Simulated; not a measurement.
Species: Hs3+. Configuration: [Rn] 5f14 6d2 7s1 7d2 (not the ground configuration).

Calculated with a radial shooting solver on a logarithmic mesh with Libxc functionals: scalar-relativistic Kohn-Sham, PBE, spin-polarised, spherical densities, finite nucleus; open shells are filled with parallel spins first (spin-orbit coupling, left out, can overturn this in heavy ions); Fermi nuclear charge, rms radius 5.97 fm (estimated from 0.836 A^(1/3) + 0.57 fm).

Energy parts (eV):
| part | energy |
|---|---|
| total | -1157064.55 |
| kinetic | 1486056.36 |
| electron-nucleus | -3038446.79 |
| Hartree | 412599.16 |
| exchange-correlation | -17273.27 |

Orbitals (lengths in bohr, moments of r in powers of bohr; r(90%) holds 90 % of the orbital's charge):
| orbital | occ. | eigenvalue (eV) | r(90%) |
|---|---|---|---|
| 1s up | 1 | -174170.1 | 0.0199 |
| 1s down | 1 | -174170.1 | 0.0199 |
| 2s up | 1 | -34862.36 | 0.0696 |
| 2s down | 1 | -34862.26 | 0.0696 |
| 2p up | 3 | -26873.43 | 0.0717 |
| 2p down | 3 | -26873.34 | 0.0717 |
| 3s up | 1 | -9274.942 | 0.169 |
| 3s down | 1 | -9274.900 | 0.169 |
| 3p up | 3 | -7130.827 | 0.185 |
| 3p down | 3 | -7130.784 | 0.185 |
| 3d up | 5 | -5724.340 | 0.175 |
| 3d down | 5 | -5724.267 | 0.175 |
| 4s up | 1 | -2620.504 | 0.350 |
| 4s down | 1 | -2620.415 | 0.350 |
| 4p up | 3 | -1925.474 | 0.392 |
| 4p down | 3 | -1925.390 | 0.392 |
| 4d up | 5 | -1389.660 | 0.413 |
| 4d down | 5 | -1389.561 | 0.413 |
| 4f up | 7 | -876.9207 | 0.408 |
| 4f down | 7 | -876.8267 | 0.408 |
| 5s up | 1 | -682.9383 | 0.685 |
| 5s down | 1 | -682.7346 | 0.686 |
| 5p up | 3 | -454.4802 | 0.793 |
| 5p down | 3 | -454.2987 | 0.793 |
| 5d up | 5 | -263.2699 | 0.919 |
| 5d down | 5 | -263.0752 | 0.919 |
| 6s up | 1 | -149.5005 | 1.44 |
| 6s down | 1 | -148.5905 | 1.43 |
| 6p up | 3 | -91.1296 | 1.80 |
| 6p down | 3 | -89.4346 | 1.78 |
| 5f up | 7 | -87.8846 | 1.22 |
| 5f down | 7 | -87.4398 | 1.21 |
| 6d up | 2 | -44.8104 | 2.48 |
| 6d down | 0 | -42.3489 | 2.46 |
| 7s up | 1 | -41.5906 | 3.16 |
| 7s down | 0 | -39.0053 | 3.12 |
| 7d up | 2 | -16.9382 | 5.53 |

The highest occupied level is 7d up at -16.938 eV. The configuration is held as typed, so some empty levels lie below it. Summed over all electrons, <r^2> = 80.16 bohr^2, which gives a Langevin (diamagnetic) susceptibility term of -63.5 x 10^-6 cm^3/mol.

The run behind this took 0.5 s on one thread (processor not recorded).
